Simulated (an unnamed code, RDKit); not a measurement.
Molecule: 3-methylpyridine, C$_{6}$H$_{7}$N, net charge 0, singlet state. SMILES: Cc1cccnc1

Atoms: C1, C2, C3, C4, C5, N6, C7, H8, H9, H10, H11, H12, H13, H14. Bonds: C1-C2, C1-H8, C1-H9, C1-H10, C2-C3, C2-C7, C3-C4, C3-H11, C4-C5, C4-H12, C5-N6, C5-H13, N6-C7, C7-H14.

Optimised bond lengths (Å) and angles (degrees) at several levels: MMFF94 with RDKit; HF/def2-TZVP with the unnamed code; PBE/def2-TZVP with the unnamed code; B3LYP-D3(BJ)/def2-TZVP with the unnamed code; PBE0/def2-TZVP with the unnamed code.

| coordinate | MMFF94 | HF/def2-TZVP | PBE/def2-TZVP | B3LYP-D3(BJ)/def2-TZVP | PBE0/def2-TZVP |
|---|---|---|---|---|---|
| C1-C2 | 1.495 | 1.506 | 1.504 | 1.502 | 1.497 |
| C1-H8 | 1.095 | 1.085 | 1.101 | 1.092 | 1.093 |
| C1-H10 | 1.095 | 1.082 | 1.098 | 1.090 | 1.091 |
| C2-C3 | 1.396 | 1.386 | 1.401 | 1.393 | 1.391 |
| C2-C7 | 1.391 | 1.384 | 1.402 | 1.394 | 1.392 |
| C3-C4 | 1.392 | 1.377 | 1.393 | 1.386 | 1.383 |
| C3-H11 | 1.087 | 1.076 | 1.093 | 1.084 | 1.086 |
| C4-C5 | 1.385 | 1.383 | 1.397 | 1.390 | 1.388 |
| C2-C1-H8 | 110.2 | 111.1 | 111.3 | 111.2 | 111.3 |
| C2-C1-H10 | 111.5 | 111.1 | 111.2 | 111.1 | 111.1 |
| H8-C1-H9 | 109.2 | 107.6 | 107.1 | 107.3 | 107.3 |
| H8-C1-H10 | 107.8 | 107.9 | 107.9 | 107.9 | 107.9 |
| C1-C2-C3 | 120.9 | 121.8 | 122.0 | 121.8 | 122.0 |
